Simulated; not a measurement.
The numbers below are computed, except where a source is named.
U+, 91 electrons, occupied as [Rn] 5f3 7s2.

Code: a radial shooting solver on a logarithmic mesh with Libxc functionals. Model: scalar-relativistic Kohn-Sham, HCTH/407, spin-polarised, spherical densities, finite nucleus; open shells are filled with parallel spins first (spin-orbit coupling, left out, can overturn this in heavy ions); Fermi nuclear charge, rms radius 5.8571 fm.

Energy parts (hartree):
total: -27975.7529
kinetic: 32846.1510
electron-nucleus: -70737.8842
Hartree: 10402.4586
exchange-correlation: -486.4784

Orbitals (lengths in bohr, moments of r in powers of bohr; r(90%) holds 90 % of the orbital's charge):
orbital	occ.	eigenvalue (hartree)	r(90%)	<r^4>
1s down	1	-4259.162	0.0253	1.963e-07
1s up	1	-4259.162	0.0253	1.963e-07
2s up	1	-797.2713	0.0896	0.00002686
2s down	1	-797.2710	0.0896	0.00002686
2p up	3	-663.2462	0.0874	0.00002439
2p down	3	-663.2460	0.0874	0.00002439
3s up	1	-201.6634	0.217	0.0009468
3s down	1	-201.6528	0.217	0.0009467
3p up	3	-164.4216	0.227	0.001127
3p down	3	-164.4106	0.227	0.001127
3d up	5	-131.9823	0.214	0.0008688
3d down	5	-131.9737	0.214	0.0008687
4s up	1	-51.64558	0.458	0.01912
4s down	1	-51.63845	0.458	0.01912
4p up	3	-39.46023	0.498	0.02651
4p down	3	-39.45424	0.498	0.02650
4d up	5	-27.15920	0.529	0.03328
4d down	5	-27.15272	0.529	0.03326
4f up	7	-14.10719	0.548	0.03836
4f down	7	-14.09699	0.548	0.03828
5s up	1	-11.72515	0.941	0.3464
5s down	1	-11.68886	0.939	0.3440
5p up	3	-7.95715	1.07	0.5713
5p down	3	-7.90710	1.07	0.5660
5d up	5	-3.98044	1.28	1.179
5d down	5	-3.91426	1.28	1.168
6s up	1	-2.07948	2.07	8.119
6s down	1	-2.00327	2.09	8.368
6p up	3	-1.16080	2.57	19.06
6p down	3	-1.10234	2.61	20.28
5f up	3	-0.44462	2.28	13.16
5f down	0	-0.37319	2.38	16.44
7s up	1	-0.36671	5.35	346.0
7s down	1	-0.35722	5.43	369.0
6d up	0	-0.33325	4.28	145.0
6d down	0	-0.30960	4.48	173.2
7p up	0	-0.21664	7.08	1069
7p down	0	-0.21216	7.16	1127

The highest occupied level is 7s down at -9.720 eV. The configuration is held as typed, so some empty levels lie below it. The density falls to 0.001 e/bohr^3 at r = 4.97 bohr. The electron density at the nucleus is 6.761e+06 e/bohr^3 (large components only). The spin density at the nucleus is 3.13 e/bohr^3 (1s 0.07, 2s -0.99, 3s -6.20, 4s 6.03, 5s -31.43, 6s 24.45, 7s 11.20). Spin moment in Bohr magnetons: 3. Summed over all electrons, <r^2> = 83.75 bohr^2, which gives a Langevin (diamagnetic) susceptibility term of -66.3 x 10^-6 cm^3/mol.

The calculation behind this took 0.41 s of wall time on one thread (processor not recorded).
